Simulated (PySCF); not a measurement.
Dipole moment and polarisability of `C=C1CCC[C@H](Cl)C1`

C₇H₁₁Cl.
SMILES with atom numbers: `[CH2:1]=[C:2]1[CH2:3][CH2:4][CH2:5][C@H:6]([Cl:7])[CH2:8]1` (hydrogens: H9, H10 on C1; H11, H12 on C3; H13, H14 on C4; H15, H16 on C5; H17 on C6; H18, H19 on C8)

Cartesian coordinates in Å at the GFN2-xTB level; atoms count from 1:
```xyz
19
C7H11Cl angstrom
C      2.1277   -0.9801    0.6739
C      1.0914   -0.5009    0.0078
C     -0.0519   -1.3502   -0.4647
C     -1.3641   -0.8253    0.1223
C     -1.5607    0.6462   -0.2363
C     -0.3829    1.4583    0.2789
Cl    -0.6118    3.1876   -0.1448
C      0.9313    0.9596   -0.3125
H      2.9303   -0.3481    1.0149
H      2.2211   -2.0297    0.8956
H     -0.1080   -1.3048   -1.5559
H      0.0999   -2.3904   -0.1744
H     -1.3410   -0.9355    1.2087
H     -2.2018   -1.4113   -0.2590
H     -1.6284    0.7580   -1.3206
H     -2.4889    1.0198    0.1995
H     -0.3429    1.4221    1.3711
H      1.7668    1.5371    0.0853
H      0.9040    1.0967   -1.3973
```

Level: PBE0/def2-SVPD (PySCF), static field, nuclei fixed, core orbitals frozen in the response. The polarisability tensor in these axes (au):

```
x   100.38  -8.80   8.07
y    -8.80 108.39  -4.62
z     8.07  -4.62  78.19
```

Task: What are the eigenvalues, a third of the trace, and Δα (Δα² = ½Σ(αi − αj)² over the three pairs)?

Result: Principal values 75.47, 95.58 and 115.90 au; mean 95.65 au = 14.17 Å³ = 15.77 × 10⁻⁴⁰ C²·m²/J; Δα = 35.02 au (37 % of the mean).

Task: What is the dipole moment, and where does it point?

Result: (-0.15, -2.29, 0.17) D, 2.30 D in size, pointing from the negative to the positive side. Measured along this direction, the outermost atoms are Cl7 at the negative end and H12 at the positive end.

Task: Traceless (Buckingham) quadrupole moment about the centre of nuclear charge: eigenvalues?

Result: -6.58, 1.84, 4.75 D·Å. The values depend on the origin, since the dipole doesn't vanish. The electronic extent ⟨r²⟩ about the same centre is 1298 bohr², a root-mean-square distance of 2.28 Å for the 70 electrons.

Task: Orientational against electronic polarisability at 273 K (dilute gas, rigid molecules)?

Result: In Gaussian units μ²/3kT = 46.73 Å³ against 14.17 Å³, a ratio of 3.30; the Debye molar polarisation (4π/3)N_A(α + μ²/3kT) is 153.6 cm³/mol, leaving out the vibrational part.

Task: What molar refraction does this α imply?

Result: Lorentz–Lorenz: R = (4π/3)N_A α = 2.5225 cm³/(mol·Å³) × 14.17 Å³ = 35.8 cm³/mol, in the limit of long wavelengths.

Task: Give the principal axes and the span of the nuclei along them.

Result: Largest value along (-0.56, 0.80, -0.22), where the nuclei span 5.98 Å; middle along (0.77, 0.60, 0.20), 4.91 Å; least along (-0.29, 0.06, 0.96), 3.02 Å. The response follows the extents in order.

Task: Find the Langevin capture rate constant for NH4+ (18.034 u) meeting this molecule (130.055 u), k = 2.342 × 10⁻⁹ cm³/s × √(α in Å³ / reduced mass in u).

Result: The reduced mass is 15.84 u, so k = 2.22 × 10⁻⁹ cm³/s. The formula leaves out the permanent dipole, which adds to the capture rate.

Geometry: GFN2-xTB, one conformer, isolated molecule.

Run time: the TDDFT PBE0/def2-SVPD run behind this (19 atoms in its input) took 53 s (wall time) on one thread of Arm Neoverse V1, with a peak memory of 1 GiB. The host was shared with other jobs, which can slow a run.
